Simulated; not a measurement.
```yaml
crystal:
  periodic: [false, false, false]
  atoms:
    - {symbol: Si, position_ang: [0.051776, 0.916580, 1.395710]}
    - {symbol: Si, position_ang: [-0.940605, 1.359010, -1.057943]}
    - {symbol: Si, position_ang: [-2.050160, -0.229024, 0.334816]}
    - {symbol: Si, position_ang: [1.217511, 2.224540, -0.142690]}
    - {symbol: Ge, position_ang: [-0.004134, 0.143048, -3.045330]}
    - {symbol: Ge, position_ang: [0.211338, -1.891163, 0.977890]}
    - {symbol: Ge, position_ang: [2.288659, -0.231677, 1.302186]}
    - {symbol: Ge, position_ang: [-0.905281, -1.542250, -1.354770]}
    - {symbol: Ge, position_ang: [1.566811, -0.162796, -1.065346]}
    - {symbol: Ge, position_ang: [-1.435926, -0.586277, 2.655466]}
basis:
  gaussian: {orbitals: def2-TZVP}
total_charge: 1
magnetization: {spin_polarized: true, initial_magnetization: 1}
hamiltonian: {xc: pbe0, dispersion: d4}
scf: {omitted_lower_state_checks: [starts]}
output: {orbitals: {seedname: orbitals}}
```

```sh
$ dft run in.yaml --threads 4 --pin off --events-out ev --progress --plain --max-ram 6963MiB
```

**Question.** Does this run fit into the memory that it is given?

**Answer.** No. It has 436 basis functions, and the program plans for 10 GiB where 7 GiB are given.

Timing: the PBE0-D4/def2-TZVP single point behind this (10 atoms in its input) lasted 17 s of wall time on 4 threads of Intel Xeon at 2.5 GHz. The host was shared, so the time is rough. The program was a development build.
